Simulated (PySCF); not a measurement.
C₂F₃, doublet, geometry from GFN2-xTB, with bond 5-2 at 1.25 times its length; PBE0/cc-pVDZ in PySCF.

Here is a job for PySCF.
```python
from pyscf import gto, scf, dft

mol = gto.Mole()
mol.atom = '''
    C    -0.020970    0.188015    0.950683
    C     0.006310    0.221824   -0.350256
    F    -0.034822   -0.774284    1.829280
    F     0.015706    1.338809   -1.053298
    F     0.034536   -1.102645   -1.382770
'''
mol.basis = 'cc-pvdz'
mol.charge = 0
mol.spin = 1
mol.verbose = 4
mol.build()

mf = dft.UKS(mol)
mf.xc = 'pbe0'
mf.kernel()
mo_i, mo_e, stable_i, stable_e = mf.stability(internal=True, external=False, return_status=True, nroots=6, tol=1e-6)
print('internally stable:', stable_i, ' externally stable:', stable_e)
if not stable_i:
    umf = mf.copy()
    umf.scf_summary = {}
    umf.kernel(umf.make_rdm1(mo_i, mf.mo_occ))
```

What the program printed (banner, timings and long lists left out):

```
PySCF version 2.14.0

[INPUT] verbose = 4
[INPUT] num. atoms = 5
[INPUT] num. electrons = 39
[INPUT] charge = 0
[INPUT] spin (= nelec alpha-beta = 2S) = 1
[INPUT] symmetry False subgroup None
[INPUT] Mole.unit = angstrom
[INPUT] Symbol           X                Y                Z      unit          X                Y                Z       unit  Magmom
[INPUT]  1 C     -0.020970000000   0.188015000000   0.950683000000 AA   -0.039627556832   0.355296857310   1.796530501280 Bohr   0.0
[INPUT]  2 C      0.006310000000   0.221824000000  -0.350256000000 AA    0.011924171846   0.419186607856  -0.661887913486 Bohr   0.0
[INPUT]  3 F     -0.034822000000  -0.774284000000   1.829280000000 AA   -0.065804043110  -1.463184702633   3.456838205144 Bohr   0.0
[INPUT]  4 F      0.015706000000   1.338809000000  -1.053298000000 AA    0.029680038512   2.529982343103  -1.990444747552 Bohr   0.0
[INPUT]  5 F      0.034536000000  -1.102645000000  -1.382770000000 AA    0.065263581438  -2.083697062621  -2.613056593265 Bohr   0.0

nuclear repulsion = 152.890110878609
number of shells = 25
number of NR pGTOs = 130
number of NR cGTOs = 70
basis = cc-pvdz
ecp = {}

******** <class 'pyscf.dft.uks.UKS'> ********
method = UKS
initial guess = minao
damping factor = 0
level_shift factor = 0
DIIS = <class 'pyscf.scf.diis.CDIIS'>
diis_start_cycle = 1
diis_space = 8
diis_damp = 0
SCF conv_tol = 1e-09
SCF conv_tol_grad = None
SCF max_cycles = 50
direct_scf = True
direct_scf_tol = 1e-13
number electrons alpha = 20  beta = 19
XC library pyscf.dft.libxc version 7.1.2
    S. Lehtola, C. Steigemann, M. J. T. Oliveira, and M. A. L. Marques,  SoftwareX 7, 1–5 (2018)
XC functionals = pbe0
    C. Adamo and V. Barone,  J. Chem. Phys. 110, 6158 (1999)
    M. Ernzerhof and G. E. Scuseria,  J. Chem. Phys. 110, 5029 (1999)
radial grids:
    Treutler-Ahlrichs [JCP 102, 346 (1995); DOI:10.1063/1.469408] (M4) radial grids

becke partition: Becke, JCP 88, 2547 (1988); DOI:10.1063/1.454033
pruning grids: <function nwchem_prune>
grids dens level: 3
symmetrized grids: False
atomic radii adjust function: <function treutler_atomic_radii_adjust>
small_rho_cutoff = 0
Set gradient conv threshold to 3.16228e-05
tot grids = 71024
init E= -375.721548643549

cycle= 1 E= -375.040232551861  delta_E= 0.681  |g|=  0.6  |ddm|= 1.71
cycle= 2 E= -373.702344153296  delta_E= 1.34  |g|= 1.87  |ddm|= 1.77
cycle= 3 E= -375.151964520061  delta_E= -1.45  |g|= 0.302  |ddm|=  1.5
cycle= 4 E= -375.185410813038  delta_E= -0.0334  |g|= 0.12  |ddm|= 0.342
cycle= 5 E= -375.191039745089  delta_E= -0.00563  |g|= 0.0258  |ddm|= 0.0876
cycle= 6 E= -375.191322726  delta_E= -0.000283  |g|= 0.0179  |ddm|= 0.0351
cycle= 7 E= -375.19154531337  delta_E= -0.000223  |g|= 0.00583  |ddm|= 0.0214
cycle= 8 E= -375.191610677477  delta_E= -6.54e-05  |g|= 0.0026  |ddm|= 0.0143
cycle= 9 E= -375.191637899563  delta_E= -2.72e-05  |g|= 0.00169  |ddm|= 0.0118
cycle= 10 E= -375.191643233299  delta_E= -5.33e-06  |g|= 0.000986  |ddm|= 0.00502
cycle= 11 E= -375.191644685177  delta_E= -1.45e-06  |g|= 0.000414  |ddm|= 0.00279
cycle= 12 E= -375.191644929184  delta_E= -2.44e-07  |g|= 0.000137  |ddm|= 0.00135
cycle= 13 E= -375.191644944256  delta_E= -1.51e-08  |g|= 2.73e-05  |ddm|= 0.000257
cycle= 14 E= -375.191644945595  delta_E= -1.34e-09  |g|= 1.41e-05  |ddm|= 7.39e-05
cycle= 15 E= -375.191644945849  delta_E= -2.55e-10  |g|= 1.08e-05  |ddm|= 3.25e-05
Extra cycle  E= -375.191644945805  delta_E= 4.39e-11  |g|= 1.86e-05  |ddm|= 2.58e-05
converged SCF energy = -375.191644945805  <S^2> = 0.76781848  2S+1 = 2.0177398
uhf_internal: lowest eigs of H = [0.08979927 0.22858293 0.29825486 0.30079812 0.31609935 0.33195371]
<class 'pyscf.dft.uks.UKS'> wavefunction is stable in the internal stability analysis
internally stable: True  externally stable: None
```
